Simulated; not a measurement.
The first iterations of a band of CH2O3Si (7 atoms, charge 0, multiplicity 1).

Computed with RKS PBE-D4/cc-pVDZ.

* movable images: 7
* climbing image: yes
* spring: 5.0 eV/Å²
* optimiser: quadratic models (default)
* start path: through a guess of the saddle point
* force threshold: 0.05 eV/Å
* iteration limit: 60
* end points: relaxed

Image 0:

```xyz
7
Properties=species:S:1:pos:R:3
O -1.454 -1.388 0.763
Si -0.215 -1.717 -0.343
C 0.362 0.243 -0.221
O -0.261 1.011 0.518
O 1.418 0.651 -0.957
H -1.387 -0.416 1.002
H 1.536 1.616 -0.762
```

Image 8:

```xyz
7
Properties=species:S:1:pos:R:3
O -0.651 -3.047 0.538
Si -0.910 -1.896 -0.503
C 0.138 0.073 0.177
O -0.650 1.032 0.623
O 1.189 0.451 -0.523
H -0.350 1.945 0.337
H 1.234 1.444 -0.650
```

| iteration | highest image above the first end (eV) | largest band force component (eV/Å) |
| --- | --- | --- |
| 1 | 10.630 | 49.742 |
| 2 | 3.089 | 8.420 |
| 3 | 2.510 | 4.144 |
| 4 | 2.487 | 0.927 |
| 5 | 2.428 | 1.191 |

Problem. Does the band converge within its limit, and where does its top end?

Solution. The forces met the threshold. It ended after 15 iterations with the highest image 2.457 eV above the first end. A vibrational analysis at the climbing image gives one clearly imaginary mode, 527i cm⁻¹: a first-order saddle point. The orbitals stay closed-shell, which can raise the energy where a bond breaks towards radicals; this wasn't checked here.

Run time: 4.6 min on 1 CPU thread of a shared host.
